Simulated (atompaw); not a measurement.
## PBE PAW (atompaw) dataset for P, scalar-relativistic all-electron reference.

```json
{"Element": "P (Z = 15)", "Generator": "atompaw 4.2.0.5", "Type": "PAW", "Functional": "PBE", "Relativity": "scalar-relativistic", "Frozen core": "[Ne]", "Valence charge": "5", "Reference configuration": "3s2 3p3", "Partial waves": "3s (bound): rc 1.45 bohr; 3s channel at -0.2 Ry: rc 2.05 bohr; 3p (bound): rc 2.05 bohr; 3p channel at 0.15 Ry: rc 2.05 bohr", "Local potential": "troulliermartins scheme with l = 2 at 0 Ry, radius 1.40 bohr", "Core correction": "smooth core density matched at 1.75 bohr", "Augmentation charge": "besselshape compensation charge, radius 1.95 bohr; PAW radius 2.05 bohr; waves and projectors: custom rrkj gramschmidtortho"}
```

Q: Does the generator finish with these settings?

A: No. atompaw 4.2.0.5 stopped with "atompaw: The overlap operator has at least one negative eigenvalue!": the overlap operator built from these waves and projectors is not positive definite.

Cost: the atompaw run behind this lasted 1.4 s of wall time on one thread (processor not recorded).
